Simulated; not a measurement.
C2H5AlO, SMILES `C=C[O][AlH2]` at its PBE0-D4/def2-TZVP geometry, where that method's forces vanish. Charge 0, multiplicity 1.

| atom | x (Å) | y (Å) | z (Å) |
| --- | --- | --- | --- |
| C1 | -1.524 | -1.108 | 0.459 |
| C2 | -0.473 | -0.575 | -0.148 |
| O3 | 0.207 | 0.479 | 0.338 |
| Al4 | 1.561 | 1.364 | -0.183 |
| H5 | -2.027 | -1.955 | 0.015 |
| H6 | -1.894 | -0.711 | 1.396 |
| H7 | -0.105 | -0.980 | -1.092 |
| H8 | 1.999 | 2.551 | 0.753 |
| H9 | 2.256 | 0.934 | -1.537 |

(1) For each bond, give half the difference of the two atoms' forces along it (eV/Å; positive pushes the atoms apart) under PBE-D4, r2SCAN-D4, B3LYP-D4, ωB97M-V in def2-TZVPP. (Estimate.)

Answers

(1) The program gave:
```tsv
bond	length (Å)	PBE-D4	r2SCAN-D4	B3LYP-D4	ωB97M-V
C1–C2	1.326	0.32	0.14	0.04	-0.14
C1–H5	1.081	0.01	-0.07	-0.08	-0.04
C1–H6	1.083	0.00	-0.08	-0.07	-0.04
C2–O3	1.345	0.19	0.22	0.28	0.40
C2–H7	1.091	-0.04	-0.11	-0.15	-0.15
O3–Al4	1.700	0.19	-0.01	0.01	0.00
Al4–H8	1.573	-0.02	-0.04	-0.11	-0.14
Al4–H9	1.581	-0.03	-0.04	-0.08	-0.12
```

B3LYP here is the variant with VWN-RPA as its local correlation; programs differ in this.

Wall times of runs on this molecule (9 atoms): PBE-D4/def2-TZVPP single point, 2.8 s; B3LYP-D4/def2-TZVPP single point, 4.8 s; wB97M-V/def2-TZVPP single point, 13 s; PBE0-D4/def2-TZVP vibrational analysis, 2.1 min. They ran on 2 threads of Arm Neoverse V1. The hosts were shared, so the times are rough. The program was a development build.
